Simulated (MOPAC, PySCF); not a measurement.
C$_{5}$H$_{6}$BNO, SMILES `Bc1cnccc1O` (H–B–C–C torsion 180°, C–C–O–H torsion 180°), neutral singlet in the gas phase. 

Z-matrix (Å, degrees):
```
C
C 1 1.4148
N 2 1.3308 1 126.00
C 3 1.3385 2 116.52 1 0.00
C 4 1.3936 3 124.17 2 0.00
H 5 1.0939 4 120.46 3 -180.00
H 2 1.0965 3 116.12 4 -180.00
H 4 1.0966 3 116.51 2 180.00
C 5 1.4024 6 121.01 4 180.00
O 9 1.3426 5 121.85 6 0.00
H 10 0.9672 9 109.81 5 0.00
B 1 1.5358 2 120.13 7 0.00
H 12 1.2029 1 122.07 2 179.99
H 12 1.2073 13 119.51 1 180.00
```
Charge 0, spin multiplicity 1.

All levels are single points at this geometry (B3LYP-D3(BJ)/def2-SVP); Pople sets use spherical d functions. Orbital energies aren't observables, and empty levels follow the basis.

AM1 in MOPAC gives HOMO (eV) = -10.02.

**Question.** Estimate the HOMO (eV) from each of these levels: TPSSh-D3(BJ)/def2-TZVP in PySCF; B3LYP/6-311+G** in PySCF; PBE/6-31G* in PySCF; SVWN5/6-31G* in PySCF; HF/3-21G in PySCF; HF/STO-3G in PySCF; PM3 in MOPAC; PM7 in MOPAC.

**Answer.** 
```json
[
 {"level": "TPSSh-D3(BJ)/def2-TZVP in PySCF", "HOMO (eV)": "-6.73"},
 {"level": "B3LYP/6-311+G** in PySCF", "HOMO (eV)": "-7.38"},
 {"level": "PBE/6-31G* in PySCF", "HOMO (eV)": "-5.70"},
 {"level": "SVWN5/6-31G* in PySCF", "HOMO (eV)": "-5.79"},
 {"level": "HF/3-21G in PySCF", "HOMO (eV)": "-9.89"},
 {"level": "HF/STO-3G in PySCF", "HOMO (eV)": "-7.67"},
 {"level": "PM3 in MOPAC", "HOMO (eV)": "-10.12"},
 {"level": "PM7 in MOPAC", "HOMO (eV)": "-10.19"}
]
```
